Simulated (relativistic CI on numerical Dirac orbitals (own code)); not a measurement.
# Inner-shell lines of W43+

Calculated at this level of theory: Dirac-Coulomb-Breit CI, KLI orbitals optimised for each configuration, model QED (radiative potential, 1s self-energy scaled to tabulated hydrogen-like ionisation energies), unscaled Slater integrals (own radial code, finite nucleus).

Configurations in the expansion (outside the closed core 2s2 2p6 3s2 3p6 3d10): 1s2 4s2 4p, 1s 4s2 4p2, 1s 4s2 4p 5p, 1s2 4s 4p2, 1s 4s 4p3, 1s 4s 4p2 5p. Levels of other configurations are missing.

The table holds the strongest lines. The upper levels have an inner-shell vacancy. Auger decay, open to those above the ionisation limit, is not computed, and radiative decays to configurations outside the model are missing too. Absolute energies can be off by a few tenths of a per cent, so close lines can change order. LS names give the leading component, which can be well under half, for lower levels too. Brackets number the levels in order of energy.

```tsv
E (eV)	Upper	Lower	A (s⁻¹)	gA (s⁻¹)
69426.4	1s 4s2 4p2 2D_5/2 [14]	1s2 4s2 4p 2P°_3/2 [3]	6.18e+14	3.71e+15
69428.2	1s 4s 4p3 4S°_3/2 [17]	1s2 4s 4p2 2D_5/2 [5]	8.20e+14	3.28e+15
69428.4	1s 4s 4p3 2P°_3/2 [21]	1s2 4s 4p2 2D_3/2 [6]	5.62e+14	2.25e+15
69430.1	1s 4s 4p3 4P°_5/2 [16]	1s2 4s 4p2 4P_3/2 [4]	4.41e+14	2.65e+15
69522.6	1s 4s 4p3 4S°_3/2 [17]	1s2 4s 4p2 4P_1/2 [2]	1.40e+15	5.59e+15
69523.4	1s 4s 4p3 4D°_7/2 [25]	1s2 4s 4p2 2D_5/2 [5]	4.42e+14	3.53e+15
69523.5	1s 4s2 4p2 2P_1/2 [13]	1s2 4s2 4p 2P°_1/2 [1]	1.39e+15	2.78e+15
69523.6	1s 4s 4p3 6S°_5/2 [23]	1s2 4s 4p2 4P_3/2 [4]	3.85e+14	2.31e+15
69528.0	1s 4s2 4p2 4P_5/2 [18]	1s2 4s2 4p 2P°_3/2 [3]	3.77e+14	2.26e+15
69529.6	1s 4s2 4p2 2D_3/2 [15]	1s2 4s2 4p 2P°_1/2 [1]	1.25e+15	4.99e+15
69531.1	1s 4s 4p3 4S°_3/2 [24]	1s2 4s 4p2 4P_3/2 [4]	1.61e+15	6.45e+15
69532.0	1s 4s2 4p2 2P_3/2 [19]	1s2 4s2 4p 2P°_3/2 [3]	2.01e+15	8.05e+15
69533.1	1s 4s 4p3 2D°_5/2 [26]	1s2 4s 4p2 2D_5/2 [5]	1.57e+15	9.44e+15
69534.3	1s 4s 4p3 2D°_3/2 [32]	1s2 4s 4p2 2D_3/2 [6]	6.37e+14	2.55e+15
69535.9	1s 4s 4p3 2P°_1/2 [20]	1s2 4s 4p2 4P_1/2 [2]	1.24e+15	2.48e+15
70380.2	1s 4s 4p2 5p 4D°_7/2 [87]	1s2 4s 4p2 2D_5/2 [5]	3.12e+14	2.49e+15
70381.1	1s 4s 4p2 5p 4D°_5/2 [80]	1s2 4s 4p2 4P_3/2 [4]	4.02e+14	2.41e+15
70386.0	1s 4s 4p2 5p 4D°_7/2 [89]	1s2 4s 4p2 2D_5/2 [5]	2.94e+14	2.36e+15
70386.1	1s 4s 4p2 5p 2D°_5/2 [101]	1s2 4s 4p2 2D_3/2 [6]	3.80e+14	2.28e+15
70387.5	1s 4s2 4p 5p 2D_5/2 [59]	1s2 4s2 4p 2P°_3/2 [3]	6.25e+14	3.75e+15
```

Cost: the run behind this needed 0.57 s (wall time) on one thread (processor not recorded).
